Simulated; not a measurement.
# Which isomer of C2H7ClSi gives these data?

These gas-phase data were calculated for one isomer of C2H7ClSi at r2SCAN-D4/def2-SVP (harmonic, unscaled wavenumbers; equilibrium rotational constants with average atomic masses):

```
rotational constants            : 5.349, 3.178, 2.252 GHz
all wavenumbers above 1500 cm⁻¹ : 3151, 3151, 3140, 3138, 3036, 3035, 2225
```

Candidates:

(1) `C[SiH](C)Cl`, a singlet
(2) `CC[SiH2]Cl`, a singlet
(3) `[SiH3]CCCl`, a singlet

Problem. Which structure fits?

Solution. Candidate (1). 1 mode lies between 2000 and 2380 cm⁻¹, one for each Si–H bond, while (2) has 2, (3) has 3.

The same quantities for all candidates:

```
     rotational constants (GHz)               wavenumbers above 1500 cm⁻¹  E above the lowest, r2SCAN-D4/def2-SVP (kcal/mol)
(1)         5.349, 3.178, 2.252  3151, 3151, 3140, 3138, 3036, 3035, 2225                                                0.0
(2)         14.37, 1.836, 1.695  3122, 3122, 3091, 3037, 3028, 2232, 2227                                               14.0
(3)          22.38, 1.41, 1.371  3147, 3103, 3074, 3044, 2234, 2222, 2218                                               51.1
```

Each candidate is one conformer. Programs: an electronic-structure code.

Time and hardware: 6 timed runs behind this (inputs of 11 atoms) needed 42 s to 6.9 min of wall time each (median 3.4 min), on 2 threads of AMD EPYC (Zen 3). Launch command: `dft run input.yaml --threads 2 --pin off --max-ram 4350MiB --events-out events.jsonl --progress --plain --runs-dir runs`. The hosts were shared, and the program was a development build.
